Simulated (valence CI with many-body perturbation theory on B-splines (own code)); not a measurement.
Values are calculated unless marked as measured or tabulated.
## From CI to CI+MBPT in Cm LXIV

Method: valence CI with perturbative core correlation (CI+MBPT): five valence electrons over a frozen Dirac-Fock core [Ar] 3d10, a basis of 9 s, 9 p, 8 d, 6 f, 3 g, 1 h functions for each j, with the one-electron correlation potential Σ1, the two-electron term Σ2, the three-electron term Σ3, Breit, model QED; selected CI, second order for the rest (own B-spline code, finite nucleus).

The last digits are not significant, and no measured levels were compared; by estimate large intervals hold to a few tenths of a per cent, small ones and those within an open d or f shell to about a per cent. Among the levels kept, up to 520 cm⁻¹ of a level comes from second order outside the variational space, and about a tenth of that is noise between levels of different J, which matters for small intervals.

Each rung adds one term. CI alone is the Dirac-Coulomb CI over the frozen core; QED comes last and gives the full result, which names the levels. Energies are above (4s^2 4p1/2^2 4p3/2) J=3/2 on the same rung, in × 10³ cm⁻¹.

Levels are named by their leading jj configuration (3d3/2^4 stands for four electrons in 3d with j = 3/2), which in mixed levels can hold well under half, so a name can repeat and another be missing. Letters in brackets count levels of one name in rising energy.

| Level | CI alone | Σ1 | Σ2 | Σ3 | Breit | QED | Full |
| --- | --- | --- | --- | --- | --- | --- | --- |
| (4s^2 4p1/2^2 4d3/2) J=3/2 | 1914.3 | -3.03 | -2.42 | +0.22 | -3.60 | -7.33 | 1898.2 |
| (4s^2 4p1/2^2 4d5/2) J=5/2 | 2649.4 | -1.33 | -6.44 | +0.08 | -15.08 | -5.89 | 2620.7 |
| (4s^2 4p1/2 4p3/2^2) J=3/2 | 3105.4 | +4.40 | +4.16 | +0.27 | -33.80 | +1.40 | 3081.8 |
| (4s^2 4p1/2 4p3/2^2) J=5/2 | 3168.4 | +4.40 | +3.46 | +0.08 | -35.02 | +1.37 | 3142.7 |
| (4s^2 4p1/2 4p3/2^2) J=1/2 | 3249.2 | +4.41 | +2.51 | -0.13 | -33.29 | +1.38 | 3224.1 |
| (4s 4p1/2^2 4p3/2^2) J=5/2 | 4417.5 | +2.74 | +2.95 | +0.69 | -11.27 | -26.06 | 4386.6 |
| (4s 4p1/2^2 4p3/2^2) J=1/2 | 4600.1 | +2.73 | -0.40 | +0.31 | -10.41 | -25.55 | 4566.8 |
| (4s 4p1/2^2 4p3/2^2) J=3/2 | 4618.6 | +2.66 | -2.66 | +0.40 | -12.36 | -24.57 | 4582.1 |
| (4s^2 4p1/2^2 4f5/2) J=5/2 | 4729.6 | -1.98 | -6.58 | -1.66 | -20.54 | -7.49 | 4691.3 |
| (4s^2 4p1/2^2 4f7/2) J=7/2 | 4956.8 | -0.74 | -6.43 | -1.90 | -28.00 | -6.77 | 4913.0 |
| (4s^2 4p1/2 4p3/2 4d3/2) J=5/2 [a] | 5007.1 | +1.37 | +2.04 | +0.59 | -38.91 | -5.98 | 4966.2 |
| (4s^2 4p1/2 4p3/2 4d3/2) J=3/2 [a] | 5017.9 | +1.39 | +1.16 | +0.58 | -37.87 | -6.25 | 4976.9 |
| (4s^2 4p1/2 4p3/2 4d3/2) J=1/2 [a] | 5016.7 | +1.38 | +1.66 | +0.62 | -37.21 | -5.99 | 4977.1 |
| (4s^2 4p1/2 4p3/2 4d3/2) J=7/2 | 5074.5 | +1.38 | +1.58 | +0.37 | -40.36 | -5.92 | 5031.5 |
| (4s^2 4p1/2 4p3/2 4d3/2) J=5/2 [b] | 5255.1 | +1.43 | -6.90 | -0.07 | -38.41 | -6.19 | 5205.0 |
| (4s^2 4p1/2 4p3/2 4d3/2) J=3/2 [b] | 5284.0 | +1.55 | -9.97 | -0.14 | -36.06 | -7.62 | 5231.8 |
| (4s^2 4p1/2 4p3/2 4d3/2) J=1/2 [b] | 5290.8 | +1.48 | -8.49 | -0.08 | -36.41 | -6.79 | 5240.6 |
| (4s^2 4p1/2 4p3/2 4d5/2) J=7/2 [a] | 5647.1 | +3.04 | +1.68 | +0.71 | -48.93 | -4.44 | 5599.2 |
| (4s^2 4p1/2 4p3/2 4d5/2) J=9/2 | 5721.0 | +3.05 | +1.20 | +0.40 | -51.16 | -4.45 | 5670.1 |

The middle columns are the shifts that each term adds.

How does the ionisation energy move along the ladder, and which term matters most?

CI alone 4322.3, + Σ1 4324.0, + Σ2 4324.5, + Σ3 4324.1, + Breit 4320.1, + QED 4319.5 eV. The largest step is Breit, -4.0 eV. NIST lists 4317 ± 19 eV (theoretical).

Timing: the run behind this took 4.1 min of wall time on one thread of Arm Neoverse V1. The host was shared, so the time is rough.
